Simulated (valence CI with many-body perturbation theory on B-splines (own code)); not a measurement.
**Questions on Fl XII**

Computed by configuration interaction combined with many-body perturbation theory (CI+MBPT): three valence electrons over a frozen Dirac-Fock core [Rn] 5f14, a basis of 9 s, 9 p, 10 d, 8 f, 5 g, 3 h, 1 i functions for each j, with the one-electron correlation potential Σ1, the two-electron term Σ2, the three-electron term Σ3, Breit, model QED; selected CI, second order for the rest, scaled by the run's own slope (own B-spline code, finite nucleus).

No measured levels were compared; by estimate terms of the open shell hold to 2 to 4 % of their energy, and close levels can change places. Core correlation moves these levels by up to 14000 cm⁻¹, and in measured spectra 5 to 20 % of such shifts remained as error; rates that hang on mixing are uncertain with them. The list stops below the first excitations out of the core. The start configuration was taken from a lighter ion of the sequence.

Levels are named by their leading jj configuration (3d3/2^4 stands for four electrons in 3d with j = 3/2), which in mixed levels can hold well under half, so a name can repeat and another be missing.

Rates and lifetimes use the calculated energies. Strong lines usually hold to 10 to 20 %, long lifetimes can be off by a factor of two.

(1) What is the ground level?

(2) How well does LS coupling describe the low levels?

(3) Where does the other parity begin?

(4) Name the longest-lived excited levels whose lifetime is computed, and their main decay.

(5) Among levels below 348700 cm⁻¹, which E1 lines absorb most strongly from the ground level?

## Answers

(1) (6d3/2^3) J=3/2, composition 50 % 6d³ ⁴F + 36 % 6d³ ²D + 10 % 6d³ ²P, g = 0.694.

(2) Among the lowest 20 levels the leading LS term, summed over configurations, holds 58 % on average. For single configurations the figures are 58 % in LS and 95 % in jj coupling. Terms mix most in the J = 3/2 level at 47699 cm⁻¹, where the leading one holds 39 %.

(3) At (6d3/2^2 7p1/2) J=5/2, 316040 cm⁻¹.

(4) (6d3/2^2 6d5/2) J=7/2 at 52192 cm⁻¹ lives 46.2 ms, mostly by M1 to (6d3/2^2 6d5/2) J=5/2; (6d3/2^2 6d5/2) J=5/2 at 75428 cm⁻¹ lives 2.95 ms, mostly by M1 to (6d3/2^3) J=3/2; (6d3/2^2 6d5/2) J=1/2 at 52784 cm⁻¹ lives 1.73 ms, mostly by M1 to (6d3/2^3) J=3/2. The lifetime of (6d3/2^2 6d5/2) J=9/2 is too uncertain to give, and may be longer.

(5) to (6d3/2^2 7p1/2) J=3/2 at 30.55 nm, f = 0.355; to (6d3/2^2 7p1/2) J=1/2 at 29.14 nm, f = 0.130; to (6d3/2^2 7p1/2) J=5/2 at 31.64 nm, f = 0.0991.

Run time: the run behind this took 2.2 min on one thread of Intel Xeon at 2.3 GHz. The host was shared with other jobs, which can slow a run.
